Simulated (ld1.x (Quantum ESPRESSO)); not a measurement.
**Building the RRKJ potential for fermium (Fm) (LDA (PZ), fully relativistic).**

| Item | Value |
| --- | --- |
| Element | fermium |
| Generator | ld1.x (Quantum ESPRESSO) 7.5 |
| Type | norm-conserving RRKJ (Kleinman–Bylander form) |
| Functional | LDA (PZ) |
| Relativity | fully relativistic |
| Frozen core | [Xe] 4f14 5d10 |
| Valence charge | 22 |
| Reference configuration | 5f12 6s2 6p6 6d0 7s2 7p0 |
| Partial waves | 6s (bound): rc 1.45 bohr; 6p (bound): rc 2.25 bohr; 6d (bound, empty): rc 3.60 bohr; 5f (bound): rc 1.15 bohr |
| Local potential | all-electron potential smoothed inside 2.15 bohr (lloc = -2) |
| Core correction | none |
| rho0 | 0.01 |

Open shells are filled in proportion to 2j + 1 (rel_dist='average').

Occupied shells without a wave of their own: 7s. They enter only through the test configuration that unscreens the potential.

Poles of the logarithmic derivatives, all-electron (AE) and pseudo (PS). s: poles at 0.4, 4.3 (AE) and 0.2, 2.1 (PS) Ry. p1/2: poles at 1.0 (AE) and 1.0 (PS) Ry. p3/2: poles at -1.6, 1.6 (AE) and -1.6, 1.5 (PS) Ry. d3/2: poles at 0.2, 3.1 (AE) and 0.3, 3.2 (PS) Ry. d5/2: poles at 0.3, 3.2 (AE) and 0.3, 2.6 (PS) Ry. f5/2: poles at 2.1 (AE) and 2.2 (PS) Ry. f7/2: poles at -0.3, 2.2 (AE) and -0.3, 2.3 (PS) Ry. Test radius 3.91 bohr.

* Largest excitation error: -3284 meV (all-electron minus pseudo) for 5f11 6s2 6p6 6d0 7s0 7p0, out of 7 test configurations

A Bessel basis up to 400 Ry misses an occupied level by 0.05 Ry, so cutoffs and ghosts were not judged. The potential misses its own reference levels by up to 0.5 eV.

Cost: the calculation behind this needed 3.8 s on one thread (processor not recorded).
